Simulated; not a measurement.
## Isomers

Structures of CH₅B₂N, singlet, relaxed at PBE0-D4/def2-TZVP (vibrations not checked; lower isomers may exist, and structures with a doubtful reference or unclear bonds are left out). Basis: def2-TZVPP; cores frozen in the correlated methods. B3LYP uses VWN-RPA correlation.

(1) Rank them by CCSD(T) energy, lowest first, and give each one's height above the lowest. Links in brackets join atoms within 1.22 times the sum of their covalent radii (1.1 for two metals). (An estimate is asked for; the value comes from the calculation.)
A.
CH₅B₂N ([CH2][N]1[BH]2[H][BH]21)
```
9
angstrom
B -0.3289 -0.8754 0.8138
N -0.0934 0.2394 -0.0942
B 0.9919 -0.7316 -0.0497
C -0.6359 1.1870 -0.7663
H -0.0858 1.6660 -1.5674
H -1.6505 1.4957 -0.5446
H 2.0657 -0.8838 -0.5183
H -1.1498 -1.2339 1.5840
H 0.9171 -0.9834 1.2478
```
B.
CH₅B₂N ([CH3][N]1[BH][BH]1)
```
9
angstrom
C 0.0872 0.9773 -0.7482
N -0.0162 -0.1620 0.1236
B 0.2245 -1.5342 0.2601
B -0.4216 -0.6157 1.3841
H -0.0043 0.6700 -1.7912
H -0.6863 1.7103 -0.5137
H 1.0620 1.4527 -0.6160
H 0.6748 -2.3831 -0.4368
H -0.9202 -0.1154 2.3381
```
C.
CH₅B₂N ([BH2][BH][CH][NH])
```
9
angstrom
B 0.2198 -1.5566 -0.2487
C 0.1310 1.1419 0.5125
B 0.4579 0.0338 -0.5396
N -1.0430 1.5269 0.8223
H -1.7577 0.9773 0.3383
H 0.9578 1.6772 0.9992
H 0.8812 0.4155 -1.5989
H 1.1052 -2.2602 0.1497
H -0.8457 -2.0829 -0.4121
```
D.
CH₅B₂N ([BH2][N][C][BH3])
```
9
angstrom
B -0.4481 1.8987 -0.1869
C 0.3271 -0.5649 -0.0424
B 0.7352 -2.0145 0.0585
N -0.0270 0.5481 -0.1066
H -0.8709 2.2929 -1.2267
H -0.3579 2.5726 0.7892
H 1.0306 -2.4049 -1.0462
H 1.5984 -2.1026 0.9007
H -0.3047 -2.5256 0.4462
```

(2) Do PBE-D4, r2SCAN-D4, PBE0-D4, B3LYP-D4, wB97M-V, HF, MP2 give the same order? (Judge from chemistry; the calculation decides.)

The T1 diagnostic stays at or below 0.017. The restricted Hartree–Fock reference is unstable towards an unrestricted one at one or more of these structures.

For scale, one of the runs: CCSD(T)/def2-TZVPP, 194 basis functions, launched by `dft run in.yaml --threads 2 --pin off --events-out ev --progress --plain --max-ram 4352MiB`. Time: 47 s of wall clock on 2 CPU threads of an Intel Xeon Platinum 8259CL; the host was shared. Peak host memory: 2.3 GiB.

Answers

(1) By the calculation: B (0.0 kJ/mol), D (66.1 kJ/mol), A (124.8 kJ/mol), C (201.4 kJ/mol). Heights count from the lowest.

(2) Computed: Lowest first: HF B < D < C < A. The others agree with CCSD(T).
